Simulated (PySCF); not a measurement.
## How methods differ on the ionisation energy of Fm⁵⁹⁺

Fm⁵⁹⁺ [Kr] 4d5 [4d3/2^4 4d5/2^1, M_J = 5/2] → Fm⁶⁰⁺ [Kr] 4d4 [4d3/2^4, M_J = 0], as a difference of total energies. All numbers are calculated (PySCF 2.14, the two-component X2C-1e Hamiltonian, in an even-tempered Gaussian basis (16 s from 10 bohr⁻², ratio 2.8; 14 p from 13 bohr⁻², ratio 2.8; 9 d from 13 bohr⁻², ratio 2.8; 3 f from 52 bohr⁻², ratio 3)). Correlated levels: [Ar] 3d10 frozen; the 90 highest virtual spinors dropped. "Screened" scales the spin-orbit matrix elements by Boettger's factors to mimic the two-electron term; Breit and QED terms are absent.

```
                    method  ionisation energy (eV)
           GHF (spin-free)                  3861.3
          GMP2 (spin-free)                  3861.1
 GHF (screened spin-orbit)                  3807.7
GMP2 (screened spin-orbit)                  3807.4
```

Breit and QED terms and the two-electron picture change are absent.

The spin-free rows relax to the high-spin LS determinant and lack the spin-orbit shift.

The labels give the starting determinants; with spin-orbit coupling the two ends relaxed to ⟨J²⟩ = 8.75, ⟨L²⟩ = 7.43, ⟨S²⟩ = 2.82 and ⟨J²⟩ = 0.00, ⟨L²⟩ = 2.74, ⟨S²⟩ = 2.74.

For comparison: 3810 ± 7 eV (theoretical estimate listed by NIST; NIST Atomic Spectra Database, ionization energies).
